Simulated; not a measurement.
Basis sets compared for Cu(IH)F (C₃H₄CuFN₂). Charge 0, multiplicity 1. Geometry PBE0-D4/def2-SVP. The program on 2 threads of AMD EPYC 7R13 on a shared host; times are rough, and most runs start from earlier orbitals.

Cartesian coordinates in Å:
```
Cu 1.178 -2.187 -0.586
C 0.317 -0.590 -0.158
N 0.341 0.100 1.008
C -0.419 1.248 0.965
C -0.951 1.296 -0.283
N -0.488 0.173 -0.934
H 0.870 -0.218 1.809
H -0.519 1.927 1.807
H -1.609 2.024 -0.748
H -0.710 -0.078 -1.888
F 1.990 -3.694 -0.992
```

Binding counts from free atoms (Cu doublet, C triplet, N quartet, H doublet, F doublet) in the same basis, without a counterpoise term.

| level | functions | energy (Eh) | HOMO (eV) | LUMO (eV) | binding per atom (eV) | wall time |
| --- | --- | --- | --- | --- | --- | --- |
| PBE-D4/def2-SVP | 135 | -1965.5519 | -4.25 | -1.06 | 4.59 | 2.2 s |
| PBE-D4/def2-TZVP | 255 | -1966.1857 | -4.85 | -1.40 | 4.51 | 4.5 s |
| PBE0-D4/def2-SVP | 135 | -1965.5575 | -5.70 | -0.18 | 4.40 | 2.9 s |
| PBE0-D4/def2-TZVP | 255 | -1966.1780 | -6.13 | -0.47 | 4.33 | 8 s |

Question: Estimate the rows for PBE-D4/def2-TZVPD, PBE0-D4/def2-TZVPD.

Answer: 
```csv
level,functions,energy (Eh),HOMO (eV),LUMO (eV),binding per atom (eV),wall time
PBE-D4/def2-TZVPD,309,-1966.1908,-4.91,-1.51,4.51,2.3 s
PBE0-D4/def2-TZVPD,309,-1966.1822,-6.18,-0.59,4.34,1.9 s
```
